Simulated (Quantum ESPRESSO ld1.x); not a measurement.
Input (ld1.x (Quantum ESPRESSO 7.5)):

```
 &input
    zed=81.0,
    iswitch=1,
    rel=1,
    lsd=1,
    dft='PZ',
    config='[Xe] 4f13.5 5d10 6s0.5',
    prefix='ld1',
    max_out_wfc=37,
    file_charge='ld1.rho',
 /
```

Command: `OMP_NUM_THREADS=1 ld1.x < ld1.in > ld1.out`

It prints:

```
     Program LD1 v.7.5 starts

     --------------------------- All-electron run ----------------------------

     scalar relativistic calculation

     atomic number is 81.00
     dft =PZ   lsd =1 sic =0 latt =0  beta=0.20 tr2=1.0E-14
     Exchange-correlation= PZ
                           (   1   1   0   0   0   0   0)
     mesh =2125 r(mesh) =  99.24096 a.u. xmin = -8.00 dx = 0.00800
     1 Ry =  13.60569312 eV, c = 137.03599908

     n l     nl                  e(Ry)          e(Ha)          e(eV)
     1 0     1S 1( 1.00)     -6292.2153     -3146.1077    -85609.9505
     2 0     2S 1( 1.00)     -1122.8011      -561.4005    -15276.4871
     2 1     2P 1( 3.00)      -966.3324      -483.1662    -13147.6217
     3 0     3S 1( 1.00)      -270.2763      -135.1382     -3677.2966
     3 1     3P 1( 3.00)      -225.2576      -112.6288     -3064.7859
     4 0     4S 1( 1.00)       -62.4982       -31.2491      -850.3309
     4 1     4P 1( 3.00)       -47.7149       -23.8575      -649.1948
     3 2     3D 1( 5.00)      -178.5728       -89.2864     -2429.6070
     5 0     5S 1( 1.00)       -12.1554        -6.0777      -165.3829
     5 1     5P 1( 3.00)        -8.0519        -4.0259      -109.5511
     4 2     4D 1( 5.00)       -30.4042       -15.2021      -413.6704
     4 3     4F 1( 7.00)       -11.2459        -5.6229      -153.0077
     5 2     5D 1( 5.00)        -3.4672        -1.7336       -47.1730
     6 0     6S 1( 0.50)        -2.6990        -1.3495       -36.7221
     1 0     1S 2( 1.00)     -6292.2140     -3146.1070    -85609.9326
     2 0     2S 2( 1.00)     -1122.7986      -561.3993    -15276.4538
     2 1     2P 2( 3.00)      -966.3303      -483.1651    -13147.5934
     3 0     3S 2( 1.00)      -270.2454      -135.1227     -3676.8759
     3 1     3P 2( 3.00)      -225.2262      -112.6131     -3064.3583
     4 0     4S 2( 1.00)       -62.4492       -31.2246      -849.6643
     4 1     4P 2( 3.00)       -47.6680       -23.8340      -648.5563
     3 2     3D 2( 5.00)      -178.5480       -89.2740     -2429.2695
     5 0     5S 2( 1.00)       -12.1376        -6.0688      -165.1403
     5 1     5P 2( 3.00)        -8.0369        -4.0185      -109.3477
     4 2     4D 2( 5.00)       -30.3588       -15.1794      -413.0522
     4 3     4F 2( 6.50)       -11.1996        -5.5998      -152.3790
     5 2     5D 2( 5.00)        -3.4497        -1.7249       -46.9360
     6 0     6S 2( 0.00)        -2.6657        -1.3328       -36.2685

     final scf error:  9.0E-15 reached in  22 iterations

     Etot =  -40461.635392 Ry,  -20230.817696 Ha, -550508.594398 eV
     Total magnetization:    1.00 Bohr mag.

     Ekin =   45578.972330 Ry,   22789.486165 Ha,  620133.510382 eV
     Encl = -100729.606903 Ry,  -50364.803451 Ha,-1370496.119917 eV
     Eh   =   15421.012991 Ry,    7710.506495 Ha,  209813.570399 eV
     Exc  =    -732.013810 Ry,    -366.006905 Ha,   -9959.555262 eV

     normalization and overlap integrals

     s(1S/1S) =  1.000000  <r> =   0.0163  <r2> =    0.0004  r(max) =   0.0100
     s(1S/2S) = -0.039623
     s(1S/3S) = -0.017378
     s(1S/4S) = -0.008647
     s(1S/5S) = -0.003979
     s(1S/6S) = -0.001524
     s(2S/2S) =  1.000000  <r> =   0.0688  <r2> =    0.0056  r(max) =   0.0583
     s(2S/3S) = -0.011217
     s(2S/4S) = -0.005317
     s(2S/5S) = -0.002421
     s(2S/6S) = -0.000926
     s(2P/2P) =  1.000000  <r> =   0.0624  <r2> =    0.0048  r(max) =   0.0485
     s(2P/3P) = -0.008731
     s(2P/4P) = -0.003925
     s(2P/5P) = -0.001658
     s(3S/3S) =  1.000000  <r> =   0.1777  <r2> =    0.0361  r(max) =   0.1636
     s(3S/4S) = -0.003888
     s(3S/5S) = -0.001708
     s(3S/6S) = -0.000649
     s(3P/3P) =  1.000000  <r> =   0.1794  <r2> =    0.0373  r(max) =   0.1636
     s(3P/4P) = -0.003255
     s(3P/5P) = -0.001327
     s(4S/4S) =  1.000000  <r> =   0.3914  <r2> =    0.1729  r(max) =   0.3699
     s(4S/5S) = -0.001211
     s(4S/6S) = -0.000452
     s(4P/4P) =  1.000000  <r> =   0.4172  <r2> =    0.1977  r(max) =   0.3881
     s(4P/5P) = -0.000957
     s(3D/3D) =  1.000000  <r> =   0.1625  <r2> =    0.0309  r(max) =   0.1339
     s(3D/4D) = -0.002384
     s(3D/5D) = -0.000763
     s(5S/5S) =  1.000000  <r> =   0.8698  <r2> =    0.8479  r(max) =   0.8038
     s(5S/6S) = -0.000270
     s(5P/5P) =  1.000000  <r> =   0.9955  <r2> =    1.1183  r(max) =   0.8990
     s(4D/4D) =  1.000000  <r> =   0.4387  <r2> =    0.2222  r(max) =   0.3944
     s(4D/5D) = -0.000605
     s(4F/4F) =  1.000000  <r> =   0.4634  <r2> =    0.2575  r(max) =   0.3554
     s(5D/5D) =  1.000000  <r> =   1.3145  <r2> =    1.9968  r(max) =   1.0981
     s(6S/6S) =  1.000000  <r> =   2.1345  <r2> =    5.0815  r(max) =   1.9224
     s(1S/1S) =  1.000000  <r> =   0.0163  <r2> =    0.0004  r(max) =   0.0100
     s(1S/2S) = -0.039623
     s(1S/3S) = -0.017379
     s(1S/4S) = -0.008646
     s(1S/5S) = -0.003976
     s(1S/6S) = -0.001527
     s(2S/2S) =  1.000000  <r> =   0.0688  <r2> =    0.0056  r(max) =   0.0583
     s(2S/3S) = -0.011218
     s(2S/4S) = -0.005316
     s(2S/5S) = -0.002419
     s(2S/6S) = -0.000927
     s(2P/2P) =  1.000000  <r> =   0.0624  <r2> =    0.0048  r(max) =   0.0485
     s(2P/3P) = -0.008732
     s(2P/4P) = -0.003925
     s(2P/5P) = -0.001657
     s(3S/3S) =  1.000000  <r> =   0.1777  <r2> =    0.0361  r(max) =   0.1636
     s(3S/4S) = -0.003888
     s(3S/5S) = -0.001707
     s(3S/6S) = -0.000650
     s(3P/3P) =  1.000000  <r> =   0.1794  <r2> =    0.0373  r(max) =   0.1636
     s(3P/4P) = -0.003255
     s(3P/5P) = -0.001327
     s(4S/4S) =  1.000000  <r> =   0.3914  <r2> =    0.1729  r(max) =   0.3699
     s(4S/5S) = -0.001210
     s(4S/6S) = -0.000452
     s(4P/4P) =  1.000000  <r> =   0.4172  <r2> =    0.1978  r(max) =   0.3881
     s(4P/5P) = -0.000956
     s(3D/3D) =  1.000000  <r> =   0.1625  <r2> =    0.0309  r(max) =   0.1329
     s(3D/4D) = -0.002383
     s(3D/5D) = -0.000764
     s(5S/5S) =  1.000000  <r> =   0.8701  <r2> =    0.8485  r(max) =   0.8038
     s(5S/6S) = -0.000271
     s(5P/5P) =  1.000000  <r> =   0.9955  <r2> =    1.1182  r(max) =   0.8990
     s(4D/4D) =  1.000000  <r> =   0.4388  <r2> =    0.2223  r(max) =   0.3944
     s(4D/5D) = -0.000606
     s(4F/4F) =  1.000000  <r> =   0.4638  <r2> =    0.2579  r(max) =   0.3554
     s(5D/5D) =  1.000000  <r> =   1.3119  <r2> =    1.9882  r(max) =   1.0981
     s(6S/6S) =  1.000000  <r> =   2.1347  <r2> =    5.0858  r(max) =   1.9224

     ------------------------ End of All-electron run ------------------------
```

Run on one thread of a shared host, so times are rough (Intel(R) Xeon(R) Processor @ 2.60GHz): 0.88 s of CPU time, 0.93 s wall, 22 iterations on 2125 mesh points.
